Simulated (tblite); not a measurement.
Problem. What does the GFN2-xTB structure of `[SiH3]C(=C)C[C](F)F` [radical] look like in three dimensions? (Doublet state.)

Solution. 
Z-matrix in Å and degrees, rows numbered from 1:
```
C 
C   1  1.3268
Si  2  1.8934  1  123.51
C   2  1.5214  1  119.45  3  -175.91
C   4  1.4812  2  108.84  1    89.31
F   5  1.3444  4  118.07  2    69.55
F   5  1.3436  4  118.08  2   -64.55
H   1  1.0802  2  122.72  3   177.22
H   1  1.0769  2  121.38  3    -2.86
H   3  1.4610  2  109.94  1  -106.23
H   3  1.4668  2  106.87  1   134.18
H   3  1.4624  2  107.82  1    14.89
H   4  1.0916  2  110.59  1   -29.47
H   4  1.0896  2  110.96  1  -151.45
```

C1 (carbon bonded to C and 2 H) is planar (angles 122.7°, 121.4° and 115.9°, sum 360.0°, 0.00 Å off the plane of its three neighbours). The C–C distances run from 1.327 Å (C1=C2, drawn double) to 1.521 Å (C2–C4, drawn single), a spread of 0.194 Å. C5 (carbon bonded to C and 2 F) is pyramidal (angles 118.1°, 118.1° and 108.7°, sum 344.8°, 0.32 Å off the plane of its three neighbours). Si3 (silicon bonded to C and 3 H) is tetrahedral (angles from 106.9° to 111.0°).

Computed geometry: GFN2-xTB, gas phase. This method treats the open shell by occupation alone, without spin polarisation.

Point group: C1 (no symmetry element, even within 0.4 Å). Its GFN2-xTB frequencies are all real (lowest 28 cm⁻¹). Torsions: C1–C2–C4–C5 89°, C2–C4–C5–F6 70°.

One conformer stands for the species.

Wall time of the runs with 14 atoms in the input: GFN2-xTB harmonic vibrations run, 0.31 s; GFN2-xTB geometry optimisation, 0.44 s. They ran on one thread of Arm Neoverse V2. Each time covers all that its run computed. The hosts were shared, so the times are rough.
